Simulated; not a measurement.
`B[CH2][GeH2][NH2]` + SiH₄ → `B[CH2][GeH2][SiH3]` + NH₃  (formal exchange of groups at a Ge–N bond)

Program: an electronic-structure code. Geometries: PBE0-D4/def2-TZVP. ΔE: electronic, gas phase. CBS: MP2 limit from def2 TZ/QZ plus the TZ coupled-cluster correction, frozen cores. This one scheme is used for every species. DFT in def2-TZVPP. B3LYP here is the variant with VWN-RPA as its local correlation; programs differ in this. For Ge outer-core shells are correlated without core-valence functions, which leaves a few kJ/mol of doubt a bond. Scalar relativity is left out up to krypton. Each species was taken in one conformer, which may not be the lowest.

Problem. Is it downhill or uphill in electronic energy at CCSD(T)/CBS, and by how much? (An estimate is asked.)

Solution. Computed: Downhill: ΔE = -3.9 kcal/mol.

Problem. What do these levels give: ωB97X-V, ωB97M-V, B2PLYP, PBE, PBE0, B3LYP, HF/def2-TZVPP, SCS-MP2/def2-TZVPP, CCSD(T)/def2-TZVPP, SCS-MP2/def2-QZVPP, MP2/CBS(def2), CCSD/CBS(def2)? (An estimate is asked.)

Solution. Computed: ωB97X-V -2.8, ωB97M-V -3.4, B2PLYP -2.0, PBE -6.2, PBE0 -5.5, B3LYP -2.4, HF/def2-TZVPP 2.5, SCS-MP2/def2-TZVPP -0.8, CCSD(T)/def2-TZVPP -2.8, SCS-MP2/def2-QZVPP -1.3, MP2/CBS(def2) -3.3, CCSD/CBS(def2) -3.2 kcal/mol.

Largest T1 diagnostic among the species: 0.012.

From PBE to PBE0 (25 % exact exchange), in def2-TZVPP and without D4, ΔE moves by +0.8 kcal/mol. In def2-TZVPP, CCSD(T) changes the Hartree–Fock value by −5.4 kcal/mol (the triples alone add −0.7 kcal/mol) and MP2 changes it by −4.8 kcal/mol. The D4 term adds −1.3 kcal/mol with B3LYP and −0.8 kcal/mol with PBE0; it sums over pairs of atoms, weighted by their polarisabilities, and B3LYP, whose exchange is more repulsive, gets the larger term.

Wall-clock times of runs on species here (4 to 13 atoms): B97M-V/def2-TZVPP single point (2 runs), 1.2 to 2 s each on 2 threads; wB97M-V/def2-TZVPP single point (4 runs), 1.9 to 17 s each on 2 to 4 threads; CCSD(T)/def2-QZVPP single point (2 runs), 10 to 12 s each on 2 threads; CCSD(T)/def2-TZVPP single point (4 runs), 1 s to 4.8 min each on 2 to 4 threads. They ran on AMD EPYC 7R13 or Arm Neoverse V1 (where recorded). Some hosts were shared with other jobs. The program was a development build.
